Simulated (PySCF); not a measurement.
C5H14OSi2.
Cartesian coordinates in Å at the PBE0-D3(BJ)/def2-SVP level; atoms count from 1:
```
atom  x, y, z in Å
C1     2.1290    1.6906    0.7847
C2     1.8957    0.3837    0.6287
C3     1.3672   -0.2664   -0.6041
Si4   -0.4501   -0.7680   -0.4183
C5    -0.6668   -1.9164    1.0432
C6    -1.0663   -1.5492   -2.0002
O7    -1.3514    0.6061   -0.1451
Si8   -1.4747    2.1366    0.4608
H9     1.9854    2.3993   -0.0373
H10    2.4773    2.0968    1.7376
H11    2.0615   -0.2774    1.4894
H12    1.9385   -1.1807   -0.8462
H13    1.4475    0.4079   -1.4736
H14   -0.3190   -1.4407    1.9733
H15   -0.1038   -2.8532    0.9052
H16   -1.7288   -2.1755    1.1756
H17   -0.4989   -2.4632   -2.2367
H18   -0.9630   -0.8531   -2.8470
H19   -2.1300   -1.8203   -1.9142
H20   -2.8991    2.5682    0.3383
H21   -1.0801    2.1871    1.9008
H22   -0.6243    3.0903   -0.3141
```

Computed with PySCF at PBE0/pcSseg-1, non-relativistic, on one gas-phase PBE0-D3(BJ)/def2-SVP geometry that isn't relaxed in the solvent. The solvent is an IEF-PCM continuum (Bondi radii, 1.10 Å for H, scaled by 1.2). Specific hydrogen bonds and non-electrostatic terms are outside this model.

Gas phase at PBE0/pcSseg-1: HOMO -6.99 eV, LUMO 0.26 eV, dipole 1.19 D.

**Question.** What does the continuum do to the energy, the frontier levels and the dipole at PBE0/pcSseg-1 in chloroform and tetrahydrofuran?

**Answer.** 
```csv
solvent,ε,E(solvent) − E(gas) (kJ/mol),polarisation term (kJ/mol),distortion of the solute (kJ/mol),HOMO (eV),LUMO (eV),dipole (D)
chloroform,4.711,-7.97,-8.48,0.51,-6.93,0.32,1.47
tetrahydrofuran,7.426,-9.27,-9.96,0.69,-6.92,0.32,1.51
```

The first energy column is the sum of the next two and covers electrostatics alone. From chloroform to tetrahydrofuran the lowering changes by a factor 1.16, Onsager's factor (ε − 1)/(2ε + 1) by 1.14 and ε itself by 1.6.

**Question.** Which radius a makes the point-dipole formula ΔE = −[(ε − 1)/(2ε + 1)]·μ²/a³ give the value in tetrahydrofuran, with the gas-phase dipole?

**Answer.** μ = 0.468 au and |ΔE| = 0.00353 Eh give a = 1.55 Å; the farthest nucleus lies 3.89 Å from the centroid of the nuclei, so such a sphere wouldn't even hold the nuclei. The formula assumes a rigid point dipole at the centre of a sphere.

**Question.** Give the dipole vector in the frame of the coordinates (D, pointing from negative to positive charge), gas and tetrahydrofuran.

**Answer.** Gas (0.48, -1.07, -0.19), solvent (0.59, -1.37, -0.28). Its length changes by +27 % and its direction by 1°.

**Question.** Which ESP-fitted charges (PBE0/pcSseg-1) respond most in chloroform (means over atoms taken as equivalent)?

**Answer.** 
```json
{"atoms": "Si4", "environment": "oxygen-bound silicon", "gas (e)": "+1.119", "solvent (e)": "+1.165", "change": "+0.046"}
{"atoms": "C1", "environment": "terminal =CH2 carbon", "gas (e)": "-0.609", "solvent (e)": "-0.643", "change": "-0.034"}
{"atoms": "O7", "environment": "siloxane oxygen", "gas (e)": "-0.573", "solvent (e)": "-0.603", "change": "-0.030"}
{"atoms": "C5/C6", "environment": "Si-methyl carbon", "gas (e)": "-0.797", "solvent (e)": "-0.821", "change": "-0.024"}
{"atoms": "C3", "environment": "sp3 carbon bound to silicon", "gas (e)": "-0.513", "solvent (e)": "-0.526", "change": "-0.013"}
{"atoms": "Si8", "environment": "oxygen-bound silicon", "gas (e)": "+0.597", "solvent (e)": "+0.610", "change": "+0.013"}
{"atoms": "H9", "environment": "vinylic hydrogen", "gas (e)": "+0.234", "solvent (e)": "+0.244", "change": "+0.010"}
{"atoms": "H11", "environment": "vinylic hydrogen", "gas (e)": "+0.098", "solvent (e)": "+0.107", "change": "+0.009"}
```

Run times: 3 timed runs behind this (PBE0/pcSseg-1 NMR shielding; inputs of 22 atoms) needed 80 to 83 s of wall time each, on one thread of Arm Neoverse N1. The hosts were shared, so the times are rough.
